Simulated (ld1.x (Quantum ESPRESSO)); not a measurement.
**Logarithmic derivatives: O, PAW**

ld1.x (Quantum ESPRESSO) 7.5 input, shortened:

```
&input
   title='O', zed=8., rel=1, dft='PZ', iswitch=3,
   config='[He] 2s2 2p4'
 /
 &inputp
   pseudotype=3, lpaw=.true., tm=.true., lloc=-1, rcloc=1.00,
   nlcc=.true., rcore=0.90,
   which_augfun='BESSEL', rmatch_augfun=0.55
 /
4
2S  1  0   2.00   0.00  0.80  1.05  0.0
2S  1  0   0.00  -0.55  0.80  1.05  0.0
2P  2  1   4.00   0.00  0.75  1.05  0.0
2P  2  1   0.00   1.45  0.75  1.05  0.0
 &test
   configts(1)='2s2 2p4'
 /
```

The phase is arctan(r·u′/u) with u = r·R(r), unwrapped; energies in Ry, scanned from -4 to 5 Ry. A pole is an energy at which the radial function vanishes at the test radius. The pseudo phase is shifted by a multiple of π to meet the all-electron one at the reference energy, and phase errors are pseudo minus all-electron; the curves can meet again beyond the range given. Levels narrower than the energy grid can be missing from the lists of poles.

```json
{"channel": "s", "radius (bohr)": "1.15", "reference energy (Ry)": "-1.75", "poles, all-electron": "3.77", "poles, pseudo": "3.77", "unbroken range about the reference energy with phases within 0.05 rad": "the whole range", "phase error 1 Ry above the reference energy (rad)": "+0.000"}
{"channel": "p", "radius (bohr)": "1.15", "reference energy (Ry)": "-0.68", "poles, all-electron": "3.33", "poles, pseudo": "3.33", "unbroken range about the reference energy with phases within 0.05 rad": "the whole range", "phase error 1 Ry above the reference energy (rad)": "+0.000"}
```

Phases in the s channel:

```tsv
E (Ry)	all-electron	pseudo
-4.00	0.672	0.672
-3.76	0.593	0.592
-3.52	0.499	0.499
-3.28	0.389	0.389
-3.04	0.262	0.262
-2.80	0.118	0.118
-2.56	-0.040	-0.040
-2.32	-0.205	-0.205
-2.08	-0.370	-0.370
-1.84	-0.525	-0.525
-1.60	-0.665	-0.665
-1.36	-0.789	-0.789
-1.12	-0.895	-0.894
-0.88	-0.985	-0.985
-0.64	-1.062	-1.062
-0.40	-1.127	-1.127
-0.16	-1.184	-1.184
0.08	-1.232	-1.232
0.32	-1.275	-1.275
0.56	-1.312	-1.312
0.80	-1.344	-1.345
1.04	-1.374	-1.374
1.28	-1.400	-1.400
1.52	-1.423	-1.423
1.76	-1.445	-1.445
2.00	-1.464	-1.464
2.24	-1.482	-1.482
2.48	-1.499	-1.499
2.72	-1.514	-1.514
2.96	-1.528	-1.528
3.20	-1.542	-1.542
3.44	-1.554	-1.555
3.68	-1.566	-1.567
3.92	-1.578	-1.578
4.16	-1.588	-1.589
4.40	-1.599	-1.599
4.64	-1.609	-1.609
4.88	-1.618	-1.619
```

The run behind this took 0.7 s of wall time on one thread (processor not recorded).
